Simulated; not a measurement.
Molecular dynamics of AlH₄C₁₆Cl₃

Input:

```yaml
crystal:
  lattice:
    - [5.048742, 0.0, 0.0]
    - [2.524371, 4.372339, 0.0]
    - [0.0, 0.0, 18.486426]
  atoms:
    - { symbol: H, position: [0.1666667, 0.1666667, 0.0540937] }
    - { symbol: H, position: [0.6666667, 0.1666667, 0.0540937] }
    - { symbol: H, position: [0.1666667, 0.6666667, 0.0540937] }
    - { symbol: H, position: [0.6666667, 0.6666667, 0.0540937] }
    - { symbol: C, position: [0.1666667, 0.1666667, 0.1135969] }
    - { symbol: C, position: [0.6666667, 0.1666667, 0.1135969] }
    - { symbol: C, position: [0.1666667, 0.6666667, 0.1135969] }
    - { symbol: C, position: [0.6666667, 0.6666667, 0.1135969] }
    - { symbol: C, position: [-0.1666667, 0.3333333, 0.1414706] }
    - { symbol: C, position: [0.3333333, 0.3333333, 0.1414706] }
    - { symbol: C, position: [-0.1666667, 0.8333333, 0.1414706] }
    - { symbol: C, position: [0.3333333, 0.8333333, 0.1414706] }
    - { symbol: C, position: [-0.16060748, 0.3368087, 0.22683757] }
    - { symbol: C, position: [0.33528511, 0.33578785, 0.2257275] }
    - { symbol: C, position: [-0.16302492, 0.83784878, 0.23361199] }
    - { symbol: C, position: [0.33627342, 0.83994128, 0.22673045] }
    - { symbol: C, position: [0.00770706, 0.0080282, 0.25681672] }
    - { symbol: C, position: [0.50456429, 0.00436858, 0.24608573] }
    - { symbol: C, position: [0.00371757, 0.50548566, 0.2458416] }
    - { symbol: C, position: [0.50275394, 0.50344577, 0.25066157] }
    - { symbol: Cl, position: [0.79438909, -0.2040701, 0.40613207] }
    - { symbol: Cl, position: [0.13952294, 0.1388722, 0.46987297] }
    - { symbol: Cl, position: [0.48092045, 0.48202167, 0.34940094] }
    - { symbol: Al, position: [1.02844223, 0.01539741, 0.36958817] }
basis:
  ecutwfc: 420.0
kpoints:
  mp_grid: { grid: [2, 2, 1] }
hamiltonian:
  xc: pbe
  pseudopotentials: { kind: paw, paw: { folder: soft_1 } }
scf:
  occupations: { method: fermi_dirac, width: 0.02 }
  lower_state_search: "off"
md:
  timestep: 0.5
  n_steps: 180
  ensemble: nve
  temperature: 600.0
  initial_velocities: maxwell_boltzmann
  seed: 265320
  constraints: [{ sites: [0, 1, 2, 3, 4, 5, 6, 7, 8, 9, 10, 11] }]
```

Command:

```bash
$ dft run input.yaml --threads 1 --pin off --max-ram 3072MiB --backend cpu --events-out ev --progress --plain --runs-dir out
```

It starts from a partly relaxed structure (largest force component 0.13 eV/Å).

Output, in part (step lines):

```
md step     0: t =     0.00 fs  T =   600.0 K  F+E_penalty+E_count = -7851.79122081 eV  E_kin = 0.930672 eV  conserved = -7850.86054881 eV  (12 SCF iters)
md step     1: t =     0.50 fs  T =   596.8 K  F+E_penalty+E_count = -7851.78628022 eV  E_kin = 0.925752 eV  conserved = -7850.86052831 eV  (7 SCF iters)
md step     2: t =     1.00 fs  T =   587.1 K  F+E_penalty+E_count = -7851.77111370 eV  E_kin = 0.910631 eV  conserved = -7850.86048255 eV  (7 SCF iters)
md step     3: t =     1.50 fs  T =   571.2 K  F+E_penalty+E_count = -7851.74642314 eV  E_kin = 0.886009 eV  conserved = -7850.86041379 eV  (7 SCF iters)
md step     4: t =     2.00 fs  T =   549.9 K  F+E_penalty+E_count = -7851.71327575 eV  E_kin = 0.852950 eV  conserved = -7850.86032529 eV  (7 SCF iters)
md step     5: t =     2.50 fs  T =   524.0 K  F+E_penalty+E_count = -7851.67305283 eV  E_kin = 0.812831 eV  conserved = -7850.86022166 eV  (3 SCF iters)
md step     6: t =     3.00 fs  T =   494.7 K  F+E_penalty+E_count = -7851.62738567 eV  E_kin = 0.767278 eV  conserved = -7850.86010746 eV  (4 SCF iters)
md step     7: t =     3.50 fs  T =   463.0 K  F+E_penalty+E_count = -7851.57808086 eV  E_kin = 0.718093 eV  conserved = -7850.85998748 eV  (3 SCF iters)
[... lines left out ...]
md step   180: t =    90.00 fs  T =   252.5 K  F+E_penalty+E_count = -7851.25154706 eV  E_kin = 0.391617 eV  conserved = -7850.85993003 eV  (7 SCF iters)
```

The steps, from the saved trajectory:

```csv
time (fs),T (K),potential energy less start (eV),conserved less start (meV/atom)
0,600,0.000,0.00
3,495,0.164,0.02
6,311,0.449,0.04
9,251,0.542,0.04
12,317,0.439,0.02
15,362,0.369,0.02
18,307,0.455,0.02
21,219,0.592,0.04
24,230,0.574,0.04
27,335,0.411,0.02
30,357,0.378,0.01
33,259,0.529,0.03
36,196,0.628,0.04
39,250,0.544,0.03
42,338,0.407,0.02
45,350,0.389,0.02
48,276,0.503,0.03
51,213,0.602,0.04
54,252,0.540,0.03
57,334,0.414,0.02
60,343,0.400,0.02
63,300,0.466,0.03
66,284,0.491,0.03
69,302,0.463,0.03
72,315,0.443,0.02
75,296,0.472,0.02
78,250,0.543,0.03
81,221,0.589,0.04
84,253,0.540,0.03
87,288,0.485,0.02
90,252,0.540,0.03
```

All steps were run. The conserved energy stayed within 0.048 meV per atom of its start (net change 0.026 meV per atom), so the integration is sound. Over the second half the temperature averaged 0.47 of the 600 K drawn at the start: a run that starts near a minimum puts about half its kinetic energy into the potential. A run of 0.09 ps of so small a system gives no equilibrium averages. Limits of this set-up: coarse k mesh, thin slab, slab without dipole correction.

Mean squared displacements from the first frame to the last: H 0.00 Å², C 0.00 Å², Cl 0.06 Å², Al 0.01 Å².

Last frame:

```xyz
24
Lattice="5.0487 0.0000 0.0000 2.5244 4.3723 0.0000 0.0000 0.0000 18.4864" Properties=species:S:1:pos:R:3
H 1.262 0.729 1.000
H 3.787 0.729 1.000
H 2.524 2.915 1.000
H 5.049 2.915 1.000
C 1.262 0.729 2.100
C 3.787 0.729 2.100
C 2.524 2.915 2.100
C 5.049 2.915 2.100
C 0.000 1.457 2.615
C 2.524 1.457 2.615
C 1.262 3.644 2.615
C 3.787 3.644 2.615
C 0.063 1.500 4.168
C 2.540 1.521 4.182
C 1.286 3.759 4.398
C 3.753 3.713 4.227
C 0.043 0.074 4.757
C 2.543 0.080 4.619
C 1.283 2.308 4.499
C 3.832 2.232 4.657
Cl 3.397 -0.982 7.597
Cl 0.895 0.434 8.937
Cl 3.624 1.967 6.541
Al 5.134 0.085 6.884
```

Time of the run: 10 min on 1 thread of Arm Neoverse V2, with other jobs on the host, peak memory 0.72 GiB.
